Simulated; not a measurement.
Relaxation of C2H8AlN (intended: SMILES NC[CH2][AlH2]; torsions set: N1-C2-C3-Al4 = 120 deg, H5-N1-C2-C3 = 180 deg, C2-C3-Al4-H11 = 0 deg). Method: PBE0/def2-TZVP, restricted.

Input:
```yaml
crystal:
  periodic: [false, false, false]
  atoms:
    - { symbol: N, position_ang: [-1.4283, 0.1312, -1.266] }
    - { symbol: C, position_ang: [-0.1445, -0.3739, -0.7846] }
    - { symbol: C, position_ang: [0.5077, 0.6088, 0.1926] }
    - { symbol: Al, position_ang: [0.7933, -0.2317, 1.9862] }
    - { symbol: H, position_ang: [-1.8391, -0.5668, -1.9282] }
    - { symbol: H, position_ang: [-1.2648, 1.0168, -1.7982] }
    - { symbol: H, position_ang: [-0.3076, -1.3518, -0.2812] }
    - { symbol: H, position_ang: [0.527, -0.5397, -1.6551] }
    - { symbol: H, position_ang: [1.4952, 0.9352, -0.197] }
    - { symbol: H, position_ang: [-0.1421, 1.4991, 0.3283] }
    - { symbol: H, position_ang: [0.3518, -1.7455, 2.2366] }
    - { symbol: H, position_ang: [1.4516, 0.6184, 3.1666] }
basis:
  gaussian: { orbitals: def2-TZVP }
hamiltonian:
  xc: pbe0
magnetization:
  spin_polarized: false
relax:
  f_tol: 0.004
  max_steps: 150
  escape_saddle: false
```

Output:

```
[...]
mean field -10284.72054432 eV, -377.9565087699 hartree, gradient 1.0e-5 eV, S^2 0.000000; 0 other end points of the search recorded, 0 dependent functions left out
the calculation of the forces begins
reference -10284.72058122 eV, -377.9565101257 hartree; 20, 20 occupied and 158, 158 virtual orbitals, 1146 factors
relax step  13: F+E_penalty+E_count = -10284.72054432 eV  Δ(F+E_penalty+E_count) = -4.204e-3 eV  max|allowed force component| = 1.073e-1 eV/Å  Δτ_max = 0.1122 Å  (29 SCF iters, accepted)
these checks for a lower state are left out or cut short: starts, cluster_reference, orbital_swaps, neighbouring_geometries, increment
integrals: 0.09 GiB planned
1146 factors; their error is unknown
mean field: 0.81 GiB planned
mean field -10284.72168246 eV, -377.9565505956 hartree, gradient 2.2e-5 eV, S^2 0.000000; 0 other end points of the search recorded, 0 dependent functions left out
the calculation of the forces begins
reference -10284.72171932 eV, -377.9565519504 hartree; 20, 20 occupied and 158, 158 virtual orbitals, 1146 factors
relax step  14: F+E_penalty+E_count = -10284.72168246 eV  Δ(F+E_penalty+E_count) = -1.138e-3 eV  max|allowed force component| = 4.813e-2 eV/Å  Δτ_max = 0.0090 Å  (31 SCF iters, accepted)
these checks for a lower state are left out or cut short: starts, cluster_reference, orbital_swaps, neighbouring_geometries, increment
integrals: 0.09 GiB planned
1146 factors; their error is unknown
mean field: 0.81 GiB planned
mean field -10284.72204572 eV, -377.9565639451 hartree, gradient 2.2e-5 eV, S^2 0.000000; 0 other end points of the search recorded, 0 dependent functions left out
the calculation of the forces begins
reference -10284.72208256 eV, -377.9565652990 hartree; 20, 20 occupied and 158, 158 virtual orbitals, 1146 factors
relax step  15: F+E_penalty+E_count = -10284.72204572 eV  Δ(F+E_penalty+E_count) = -3.633e-4 eV  max|allowed force component| = 3.102e-2 eV/Å  Δτ_max = 0.0343 Å  (30 SCF iters, accepted)
these checks for a lower state are left out or cut short: starts, cluster_reference, orbital_swaps, neighbouring_geometries, increment
integrals: 0.09 GiB planned
1146 factors; their error is unknown
mean field: 0.81 GiB planned
mean field -10284.72219763 eV, -377.9565695278 hartree, gradient 2.2e-5 eV, S^2 0.000000; 0 other end points of the search recorded, 0 dependent functions left out
the calculation of the forces begins
reference -10284.72223447 eV, -377.9565708816 hartree; 20, 20 occupied and 158, 158 virtual orbitals, 1146 factors
relax step  16: F+E_penalty+E_count = -10284.72219763 eV  Δ(F+E_penalty+E_count) = -1.519e-4 eV  max|allowed force component| = 1.714e-2 eV/Å  Δτ_max = 0.0220 Å  (30 SCF iters, accepted)
these checks for a lower state are left out or cut short: starts, cluster_reference, orbital_swaps, neighbouring_geometries, increment
integrals: 0.09 GiB planned
1146 factors; their error is unknown
mean field: 0.81 GiB planned
mean field evaluation 128: about -10284.7221 eV, gradient 2.2e-5 eV
mean field -10284.72210481 eV, -377.9565661166 hartree, gradient 2.2e-5 eV, S^2 0.000000; 0 other end points of the search recorded, 0 dependent functions left out
the calculation of the forces begins
reference -10284.72214164 eV, -377.9565674702 hartree; 20, 20 occupied and 158, 158 virtual orbitals, 1146 factors
relax step  17: F+E_penalty+E_count = -10284.72210481 eV  Δ(F+E_penalty+E_count) = +9.282e-5 eV  max|allowed force component| = 3.664e-2 eV/Å  Δτ_max = 0.0327 Å  (30 SCF iters, rejected (line search))
these checks for a lower state are left out or cut short: starts, cluster_reference, orbital_swaps, neighbouring_geometries, increment
integrals: 0.09 GiB planned
1146 factors; their error is unknown
mean field: 0.81 GiB planned
mean field -10284.72228952 eV, -377.9565729047 hartree, gradient 2.2e-5 eV, S^2 0.000000; 0 other end points of the search recorded, 0 dependent functions left out
the calculation of the forces begins
reference -10284.72232636 eV, -377.9565742585 hartree; 20, 20 occupied and 158, 158 virtual orbitals, 1146 factors
relax step  18: F+E_penalty+E_count = -10284.72228952 eV  Δ(F+E_penalty+E_count) = -9.189e-5 eV  max|allowed force component| = 8.505e-3 eV/Å  Δτ_max = 0.0160 Å  (30 SCF iters, accepted)
these checks for a lower state are left out or cut short: starts, cluster_reference, orbital_swaps, neighbouring_geometries, increment
integrals: 0.09 GiB planned
1146 factors; their error is unknown
mean field: 0.81 GiB planned
mean field -10284.72232817 eV, -377.9565743249 hartree, gradient 2.2e-5 eV, S^2 0.000000; 0 other end points of the search recorded, 0 dependent functions left out
the calculation of the forces begins
reference -10284.72236500 eV, -377.9565756785 hartree; 20, 20 occupied and 158, 158 virtual orbitals, 1146 factors
relax step  19: F+E_penalty+E_count = -10284.72232817 eV  Δ(F+E_penalty+E_count) = -3.865e-5 eV  max|allowed force component| = 8.574e-3 eV/Å  Δτ_max = 0.0184 Å  (30 SCF iters, accepted)
these checks for a lower state are left out or cut short: starts, cluster_reference, orbital_swaps, neighbouring_geometries, increment
integrals: 0.09 GiB planned
1146 factors; their error is unknown
mean field: 0.81 GiB planned
mean field -10284.72234914 eV, -377.9565750956 hartree, gradient 2.2e-5 eV, S^2 0.000000; 0 other end points of the search recorded, 0 dependent functions left out
the calculation of the forces begins
reference -10284.72238597 eV, -377.9565764491 hartree; 20, 20 occupied and 158, 158 virtual orbitals, 1146 factors
relax step  20: F+E_penalty+E_count = -10284.72234914 eV  Δ(F+E_penalty+E_count) = -2.097e-5 eV  max|allowed force component| = 8.002e-3 eV/Å  Δτ_max = 0.0119 Å  (31 SCF iters, accepted)
these checks for a lower state are left out or cut short: starts, cluster_reference, orbital_swaps, neighbouring_geometries, increment
integrals: 0.09 GiB planned
1146 factors; their error is unknown
mean field: 0.81 GiB planned
mean field -10284.72237084 eV, -377.9565758932 hartree, gradient 2.2e-5 eV, S^2 0.000000; 0 other end points of the search recorded, 0 dependent functions left out
the calculation of the forces begins
reference -10284.72240766 eV, -377.9565772464 hartree; 20, 20 occupied and 158, 158 virtual orbitals, 1146 factors
relax step  21: F+E_penalty+E_count = -10284.72237084 eV  Δ(F+E_penalty+E_count) = -2.170e-5 eV  max|allowed force component| = 3.257e-3 eV/Å  Δτ_max = 0.0140 Å  (30 SCF iters, accepted)
these checks for a lower state are left out or cut short: starts, cluster_reference, orbital_swaps, neighbouring_geometries, increment
integrals: 0.09 GiB planned
1146 factors; their error is unknown
mean field: 0.81 GiB planned
mean field evaluation 160: about -10284.7221 eV, gradient 4.4e-1 eV
mean field -10284.72237813 eV, -377.9565761612 hartree, gradient 2.2e-5 eV, S^2 0.000000; 0 other end points of the search recorded, 0 dependent functions left out
the calculation of the forces begins
reference -10284.72241495 eV, -377.9565775143 hartree; 20, 20 occupied and 158, 158 virtual orbitals, 1146 factors
relax step  22: F+E_penalty+E_count = -10284.72237813 eV  Δ(F+E_penalty+E_count) = -7.293e-6 eV  max|allowed force component| = 2.643e-3 eV/Å  Δτ_max = 0.0056 Å  (31 SCF iters, accepted)
integrals: 0.09 GiB planned
1146 factors; their error is unknown
mean field: 0.81 GiB planned
mean field -10284.72237813 eV, -377.9565761612 hartree, gradient 2.2e-5 eV, S^2 0.000000; 1 other end points of the search recorded, 0 dependent functions left out
the calculation of the forces begins
reference -10284.72241495 eV, -377.9565775143 hartree; 20, 20 occupied and 158, 158 virtual orbitals, 1146 factors
Total energy: -10284.72241495 eV, -377.9565775143 hartree
Atom 0 at    -1.193560     0.299535    -1.649511 Å, force     0.000508     0.000946     0.002643 eV/Å
Atom 1 at    -0.394545    -0.411062    -0.659281 Å, force    -0.000810     0.001719    -0.001028 eV/Å
Atom 2 at     0.185696     0.546425     0.367689 Å, force     0.000553     0.000396    -0.000503 eV/Å
Atom 3 at     1.072189    -0.249740     1.921249 Å, force     0.000444    -0.000440     0.001186 eV/Å
Atom 4 at    -1.542272    -0.335629    -2.357812 Å, force     0.000369    -0.000741    -0.000148 eV/Å
Atom 5 at    -0.624288     0.990469    -2.124402 Å, force    -0.000021    -0.000534    -0.001286 eV/Å
Atom 6 at    -1.053761    -1.133508    -0.165672 Å, force    -0.000152    -0.000577     0.000566 eV/Å
Atom 7 at     0.422776    -1.003347    -1.103545 Å, force     0.000589    -0.000265     0.000033 eV/Å
Atom 8 at     0.889904     1.239522    -0.114840 Å, force    -0.000674    -0.000279     0.000611 eV/Å
Atom 9 at    -0.619429     1.192508     0.748769 Å, force     0.000281    -0.000303    -0.000186 eV/Å
Atom 10 at     0.999810    -1.816429     2.193450 Å, force    -0.000083     0.000897    -0.000496 eV/Å
Atom 11 at     1.857680     0.681356     2.943905 Å, force    -0.001003    -0.000820    -0.001392 eV/Å
Dipole moment:     0.119231    -0.038791    -0.261973 e Å
```

Vibrations at the relaxed geometry, end of the output:

```
Atom 4 at    -1.542272    -0.335630    -2.357812 Å, force     0.000382    -0.000724    -0.000149 eV/Å
Atom 5 at    -0.624288     0.990469    -2.124402 Å, force    -0.000132    -0.000405    -0.001367 eV/Å
Atom 6 at    -1.053761    -1.133507    -0.165672 Å, force    -0.000104    -0.000537     0.000677 eV/Å
Atom 7 at     0.422776    -1.003347    -1.103545 Å, force     0.000631    -0.000226     0.000019 eV/Å
Atom 8 at     0.889904     1.239522    -0.114839 Å, force    -0.000671    -0.000401     0.000515 eV/Å
Atom 9 at    -0.619429     1.192508     0.748769 Å, force     0.000275    -0.000347    -0.000241 eV/Å
Atom 10 at     0.999811    -1.816429     2.193450 Å, force    -0.000076     0.000894    -0.000522 eV/Å
Atom 11 at     1.857680     0.681356     2.943905 Å, force    -0.001002    -0.000815    -0.001387 eV/Å
Dipole moment:     0.119230    -0.038789    -0.261976 e Å
Vibrations: 77.98 111.29 149.38 257.60 371.71 470.79 494.45 669.82 670.25 793.32 824.21 906.31 982.01 1081.72 1136.62 1169.01 1268.18 1330.09 1406.93 1438.51 1505.13 1649.48 1904.26 1910.64 2952.19 3003.61 3035.35 3056.92 3512.28 3596.74 cm⁻¹, zero-point energy 2.587350 eV
```

Outcome: the intended bonds are there; minimum. On the way the run lingered on a plateau 2.59 kcal/mol above its end. Another start of this set ends 19.4 kcal/mol lower at this level (bonds 1 Al–C, 2 Al–H, 1 Al–N, 1 C–C, 4 C–H, 1 C–N, 2 H–N; C1). Bonds are judged by distance (1.2 times the sum of covalent radii, 1.32 for bridging hydrogen, 1.5 where pieces are held stiffly; atoms across a flat four-ring of two O, N, S or halogen bridges, and doubly bridged s-block atoms, are not joined).
